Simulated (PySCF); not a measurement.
SMILES CCC[CH]OC(C)=O, doublet (GFN2-xTB optimised geometry):

```
19

C     -1.385     0.688     1.210
C     -0.823     1.421     0.000
C      0.718     1.421     0.000
C      1.275     0.061    -0.124
O      2.010    -0.430     0.891
C      2.472    -1.701     0.850
C      3.275    -2.020     2.081
O      2.247    -2.455    -0.069
H     -2.472     0.703     1.194
H     -1.048     1.157     2.132
H     -1.055    -0.349     1.213
H     -1.178     0.944    -0.915
H     -1.172     2.455     0.000
H      1.053     2.035    -0.843
H      1.086     1.869     0.924
H      1.064    -0.592    -0.956
H      3.399    -1.132     2.692
H      2.763    -2.792     2.653
H      4.245    -2.413     1.787
```

Computed with unrestricted PBE0/def2-SVP (PySCF).

Question: What are the frontier orbital energies (α orbitals alone; a β orbital can be the lowest empty one) and the dipole moment?

Answer: HOMO-2 -9.45 eV, HOMO-1 -7.95 eV, HOMO -5.11 eV, LUMO 0.41 eV, LUMO+1 1.98 eV; dipole moment 2.06 D.

On the same geometry unrestricted PBE/def2-SVP (PySCF) gives HOMO-2 -7.95 eV, HOMO-1 -6.14 eV, HOMO -3.82 eV, LUMO -0.57 eV, LUMO+1 1.11 eV; dipole moment 2.04 D.

Meta-Löwdin charges at PBE0/def2-SVP: C1 -0.30, C2 -0.16, C3 -0.18, C4 0.03, O5 -0.28, C6 0.49, C7 -0.34, O8 -0.44, H9 0.10, H10 0.10, H11 0.10, H12 0.09, H13 0.09, H14 0.10, H15 0.10, H16 0.11, H17 0.12, H18 0.13, H19 0.13.
